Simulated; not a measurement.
Reaction (ligand exchange at the Si–N bond): `BN(C=C)[SiH2][SiH3]` + `O=CO` → `O=CO[SiH2][SiH3]` + `BNC=C`

Isolated molecules relaxed with PBE0-D4/def2-TZVP; ΔE leaves out vibrations. CCSD(T)/CBS adds triple-zeta CCSD(T) − MP2 to the extrapolated MP2 energy (def2 sets, frozen cores). This one scheme is used for every species. DFT in def2-TZVPP. One conformer a species, not always the lowest.

```csv
level,ΔE (kJ/mol)
r2SCAN0-D4,-50.7
CAM-B3LYP-D4,-53.8
B2PLYP,-55.2
PBE0,-51.3
MP2/def2-SVP,-45.2
MP2/def2-TZVPP,-43.4
SCS-MP2/def2-TZVPP,-48.1
SCS-MP2/def2-QZVPP,-48.9
```

Question: What does CCSD(T)/CBS give? (Estimate.)

Answer: Computed: -47.6 kJ/mol. The listed levels differ from it by -3.1, -6.2, -7.6, -3.7, 2.4, 4.2, -0.5, -1.3 kJ/mol.

Largest T1 diagnostic among the species: 0.016.

In def2-TZVPP, CCSD(T) changes the Hartree–Fock value by +19.9 kJ/mol (the triples alone add +2.7 kJ/mol) and MP2 changes it by +22.9 kJ/mol. Leaving LDA and LC-ωPBE aside and taking each functional with its dispersion term where it has one, the values, not all of them listed here, spread over 13.5 kJ/mol, from B2PLYP to revPBE-D4. LDA lies +6.1 kJ/mol from PBE without D4.

CCSD(T)/CBS has its own doubt, a few kJ/mol and more with outer-core shells, so smaller differences from it don't rank the levels.

Wall times of runs on species here (5 to 16 atoms): revPBE-D4/def2-TZVPP single point (4 runs), 0.95 to 10 s each on 2 to 4 threads, plus one NVIDIA H100 GPU for one of the runs; CCSD(T)/def2-QZVPP single point, 8 min on 2 threads. They ran on various AMD EPYC and Arm Neoverse processors (where recorded). Some hosts and some GPUs were shared, so the times are rough. The program was a development build.
